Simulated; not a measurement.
Species: Th+. Configuration: [Rn] 6d(up 1, down 0) 7s2.

Calculated with a radial shooting solver on a logarithmic mesh with Libxc functionals: scalar-relativistic Kohn-Sham, PBE, spin-polarised, spherical densities, finite nucleus; Fermi nuclear charge, rms radius 5.7848 fm.

Energy parts (eV):
part                       energy
total                  -719285.14
kinetic                 837479.78
electron-nucleus      -1812432.43
Hartree                 267994.97
exchange-correlation    -12327.46

Orbitals (lengths in bohr, moments of r in powers of bohr; <r^-3> diverges for s and p1/2):
| orbital | occ. | eigenvalue (eV) | <r^-3> | <r> |
|---|---|---|---|---|
| 1s down | 1 | -109917.6 | - | 0.01410 |
| 1s up | 1 | -109917.6 | - | 0.01410 |
| 2s up | 1 | -20391.38 | - | 0.05924 |
| 2s down | 1 | -20391.36 | - | 0.05924 |
| 2p up | 3 | -17078.45 | 43280 | 0.05487 |
| 2p down | 3 | -17078.44 | 43280 | 0.05487 |
| 3s up | 1 | -5116.811 | - | 0.1528 |
| 3s down | 1 | -5116.805 | - | 0.1528 |
| 3p up | 3 | -4191.202 | 10410 | 0.1565 |
| 3p down | 3 | -4191.195 | 10410 | 0.1565 |
| 3d up | 5 | -3357.871 | 1179 | 0.1422 |
| 3d down | 5 | -3357.859 | 1179 | 0.1422 |
| 4s up | 1 | -1292.117 | - | 0.3318 |
| 4s down | 1 | -1292.103 | - | 0.3318 |
| 4p up | 3 | -989.2858 | 2701 | 0.3565 |
| 4p down | 3 | -989.2732 | 2701 | 0.3565 |
| 4d up | 5 | -674.2714 | 277.6 | 0.3707 |
| 4d down | 5 | -674.2562 | 277.6 | 0.3707 |
| 4f up | 7 | -337.0155 | 61.16 | 0.3702 |
| 4f down | 7 | -336.9988 | 61.16 | 0.3702 |
| 5s up | 1 | -290.4325 | - | 0.6976 |
| 5s down | 1 | -290.3827 | - | 0.6976 |
| 5p up | 3 | -198.1373 | 618.0 | 0.7848 |
| 5p down | 3 | -198.0920 | 617.9 | 0.7848 |
| 5d up | 5 | -98.4527 | 50.97 | 0.9286 |
| 5d down | 5 | -98.4120 | 50.97 | 0.9284 |
| 6s up | 1 | -53.3525 | - | 1.534 |
| 6s down | 1 | -53.1337 | - | 1.529 |
| 6p up | 3 | -30.7949 | 103.8 | 1.865 |
| 6p down | 3 | -30.3948 | 105.4 | 1.858 |
| 7s up | 1 | -10.2793 | - | 3.695 |
| 7s down | 1 | -9.8475 | - | 3.741 |
| 6d up | 1 | -9.7809 | 4.757 | 2.838 |
| 6d down | 0 | -9.2338 | 4.735 | 2.861 |

The highest occupied level is 6d up at -9.781 eV. The density falls to 0.001 e/bohr^3 at r = 5.09 bohr.

Timing: the run behind this took 0.43 s of wall time on one thread (processor not recorded).
